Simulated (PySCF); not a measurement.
# Electron correlation in Fm⁸⁷⁺ (fermium, charge +87)

[Ne] 3s2 3p1, 2P determinant. All numbers are calculated (PySCF 2.14, no relativity, point nucleus, in an uncontracted even-tempered set (16 s from 33 bohr⁻², ratio 2.5; 10 p from 43 bohr⁻², ratio 2.5; 4 d from 160 bohr⁻², ratio 2.7; 4 f from 240 bohr⁻², ratio 2.7)). Frozen: 1s2; 11 electrons correlated; the 17 highest virtual orbitals of each spin left out.

| level | correlation energy (mhartree) |
| --- | --- |
| CCSD | -645.50 |
| (T) | -1.63 |
| CCSD(T) | -647.13 |

Diagnostics: T1 = 0.00058, D1 = 0.0025, largest double amplitude 0.084.

A non-relativistic calculation at this Z misses sizeable relativistic shifts. Spin-orbit coupling, absent here, splits the open shell strongly.

Cost of the coupled-cluster step: about 30 core-seconds, for 11 correlated electrons.

At this charge a non-relativistic calculation is a model, useful for the Z dependence of the correlation energy.
